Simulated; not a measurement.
Ideal-gas functions of CH₄AlClO (`C[O][AlH][Cl]`) at 500 K and 1 bar, from a frequency run at PBE0-D4/def2-TZVP.

Molar mass 94.48 g/mol, point group Cs (symmetry number 1), electronic degeneracy 1, moments of inertia 54.682, 205.995, 257.516 u Å². Harmonic wavenumbers (cm⁻¹, unscaled): 86, 91, 156, 269, 469, 509, 635, 755, 1182, 1191, 1232, 1485, 1496, 1500, 2012, 3017, 3084, 3092.

Use S(trans) = R[1.5 ln M + 2.5 ln T − 1.1517]; rotational temperatures θ = 24.2544 K / I; S(rot) = R[ln(√π/σ · √(T³/θAθBθC)) + 1.5]; for each mode x = 1.438777 ν̃/T, S = R[x/(eˣ − 1) − ln(1 − e⁻ˣ)] and H = RT x/(eˣ − 1); 1 cm⁻¹ = 0.0119627 kJ/mol; R = 8.31446 J/(mol·K).

Task: By hand: the entropy, in J/(mol·K).

Result: Translation 176.3. Rotation: θ = 0.4436, 0.1177, 0.0942 K, giving 116.8. Vibration, mode by mode: 19.95, 19.48, 15.04, 10.65, 6.43, 5.85, 4.37, 3.33, 1.26, 1.23, 1.12, 0.62, 0.60, 0.60, 0.17, 0.01, 0.01, 0.01, in all 90.7. Electronic 0.0. Sum 383.8 J/(mol·K).

Task: By hand: H − E and G − E in kJ/mol, counted from the electronic energy.

Result: Zero-point energy ½ × 22261 × 0.0119627 = 133.2; thermal vibration 22.0; translation, rotation and pV give 4 RT = 16.6. H − E = 171.8 kJ/mol, and G − E = 171.8 − 500 × 383.8/1000 = -20.1 kJ/mol.

Vibration gives 24 % of the entropy, 39.4 J/(mol·K) of it from the modes under 150 cm⁻¹: soft modes count most, and the harmonic formula is weakest for them. The sum counts one conformer and one mirror image; others add a mixing term.

Wall times of runs on this molecule (8 atoms): PBE0-D4/def2-TZVP relaxation, 20 s; PBE0-D4/def2-TZVP vibrational analysis, 91 s. They ran on 2 threads (processor not recorded). The program was a development build.
